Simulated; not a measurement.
Results of a calculation; reference values are marked as such.
Trend from Ac4+ to Lr4+: ionisation energy by Delta-SCF between NIST ground configurations, and size. Level of theory: scalar-relativistic Kohn-Sham, PBE, spin-polarised, spherical densities, finite nucleus; open shells are filled with parallel spins first (spin-orbit coupling, left out, can overturn this in heavy ions); Fermi nuclear charge, rms radius of each element as measured or else 0.836 A^(1/3) + 0.57 fm (a radial shooting solver on a logarithmic mesh with Libxc functionals).

[
 {"species": "Ac4+", "configuration": "[Hg] 6p5", "IE (eV)": "57.559", "NIST (eV)": "55", "kind": "theory", "-e(HOMO) (eV)": "52.061 (6p)", "outermost": "6p", "<r> outermost (bohr)": "1.87"},
 {"species": "Th4+", "configuration": "[Rn]", "IE (eV)": "60.790", "NIST (eV)": "58", "kind": "theory", "-e(HOMO) (eV)": "55.054 (6p)", "outermost": "6p", "<r> outermost (bohr)": "1.81"},
 {"species": "Pa4+", "configuration": "[Rn] 5f1", "IE (eV)": "45.617", "NIST (eV)": "44.3", "kind": "theory", "-e(HOMO) (eV)": "38.275 (5f)", "outermost": "6p", "<r> outermost (bohr)": "1.77"},
 {"species": "U4+", "configuration": "[Rn] 5f2", "IE (eV)": "47.890", "NIST (eV)": "46", "kind": "theory", "-e(HOMO) (eV)": "40.356 (5f)", "outermost": "6p", "<r> outermost (bohr)": "1.73"},
 {"species": "Np4+", "configuration": "[Rn] 5f3", "IE (eV)": "50.043", "NIST (eV)": "48", "kind": "theory", "-e(HOMO) (eV)": "42.320 (5f)", "outermost": "6p", "<r> outermost (bohr)": "1.70"},
 {"species": "Pu4+", "configuration": "[Rn] 5f4", "IE (eV)": "52.097", "NIST (eV)": "49", "kind": "theory", "-e(HOMO) (eV)": "44.188 (5f)", "outermost": "6p", "<r> outermost (bohr)": "1.67"},
 {"species": "Am4+", "configuration": "[Rn] 5f5", "IE (eV)": "54.063", "NIST (eV)": "50", "kind": "theory", "-e(HOMO) (eV)": "45.973 (5f)", "outermost": "6p", "<r> outermost (bohr)": "1.64"},
 {"species": "Cm4+", "configuration": "[Rn] 5f6", "IE (eV)": "55.952", "NIST (eV)": "51", "kind": "theory", "-e(HOMO) (eV)": "47.685 (5f)", "outermost": "6p", "<r> outermost (bohr)": "1.62"},
 {"species": "Bk4+", "configuration": "[Rn] 5f7", "IE (eV)": "57.774", "NIST (eV)": "56", "kind": "theory", "-e(HOMO) (eV)": "49.333 (5f)", "outermost": "6p", "<r> outermost (bohr)": "1.59"},
 {"species": "Cf4+", "configuration": "[Rn] 5f8", "IE (eV)": "55.041", "NIST (eV)": "52", "kind": "theory", "-e(HOMO) (eV)": "46.696 (5f)", "outermost": "6p", "<r> outermost (bohr)": "1.57"},
 {"species": "Es4+", "configuration": "[Rn] 5f9", "IE (eV)": "56.980", "NIST (eV)": "54", "kind": "theory", "-e(HOMO) (eV)": "48.454 (5f)", "outermost": "6p", "<r> outermost (bohr)": "1.54"},
 {"species": "Fm4+", "configuration": "[Rn] 5f10", "IE (eV)": "58.840", "NIST (eV)": "55", "kind": "theory", "-e(HOMO) (eV)": "50.140 (5f)", "outermost": "6p", "<r> outermost (bohr)": "1.51"},
 {"species": "Md4+", "configuration": "[Rn] 5f11", "IE (eV)": "60.631", "NIST (eV)": "54", "kind": "theory", "-e(HOMO) (eV)": "51.761 (5f)", "outermost": "6p", "<r> outermost (bohr)": "1.49"},
 {"species": "No4+", "configuration": "[Rn] 5f12", "IE (eV)": "62.358", "NIST (eV)": "60", "kind": "theory", "-e(HOMO) (eV)": "53.322 (5f)", "outermost": "6p", "<r> outermost (bohr)": "1.47"},
 {"species": "Lr4+", "configuration": "[Rn] 5f13", "IE (eV)": "64.028", "NIST (eV)": "56", "kind": "theory", "-e(HOMO) (eV)": "54.829 (5f)", "outermost": "6p", "<r> outermost (bohr)": "1.44"}
]

Reference values: NIST Atomic Spectra Database (exp. = measured, semi-emp. = semi-empirical, theory = theoretical value adopted there). Open shells are spherical and high-spin; term and fine-structure splittings are not resolved. Spin-orbit splitting is averaged out at the scalar-relativistic level.

Time and hardware: 30 timed runs behind this needed 0.3 to 0.37 s of wall time each (median 0.35 s), on one thread (processor not recorded).
